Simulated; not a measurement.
Reactions of C3H8O2Sn (`CC(C)[O][Sn][OH]`).

Computed with an electronic-structure code on PBE0-D4/def2-TZVP structures; ΔE is electronic, products minus reactants. CBS: MP2 limit from def2 TZ/QZ plus the TZ coupled-cluster correction, frozen cores. Elements past krypton have def2 core potentials. For Br, Ge, In, Sn outer-core shells are correlated without core-valence functions, which leaves a few kJ/mol of doubt a bond. Scalar relativity is left out up to krypton. Each species was taken in one conformer, which may not be the lowest.

**Question.** Order these by ΔE at CCSD(T)/CBS, lowest first. (Best estimate.)
A. `CC(C)[O][Sn][OH]` + `SBS` → `[OH][Sn][SH]` + `CC(C)OBS`
B. `CC(C)[O][Sn][OH]` + `[F][Ge]([F])([Cl])[Cl]` → `CC(C)[O][Sn][F]` + `[OH][Ge]([F])([Cl])[Cl]`
C. `CC(C)[O][Sn][OH]` + `[Cl][Zn][Br]` → `[OH][Sn][Br]` + `CC(C)[O][Zn][Cl]`
D. `CC(C)[O][Sn][OH]` + `CC(=O)O[SiH3]` → `[OH][Sn][O][SiH3]` + `CC(=O)OC(C)C`
E. `CC(C)[O][Sn][OH]` + `C[O][In]([SH])[O]C(C)C` → `CC(C)[O][Sn][O]C(C)C` + `C[O][In]([OH])[SH]`

**Answer.** A (-20.0 kcal/mol), D (-11.2 kcal/mol), B (-8.6 kcal/mol), E (-2.1 kcal/mol), C (+8.1 kcal/mol).

Largest T1 diagnostic: 0.017, for `[OH][Sn][SH]`.

Wall-clock times of runs on species here: PBE0-D4/def2-TZVP vibrational analysis (9 runs), 23 s to 5.4 min each. They ran on 2 to 4 threads of various AMD EPYC and Arm Neoverse processors (where recorded), plus one NVIDIA H100 GPU for one of the runs. Some shared hosts and GPUs; development build.
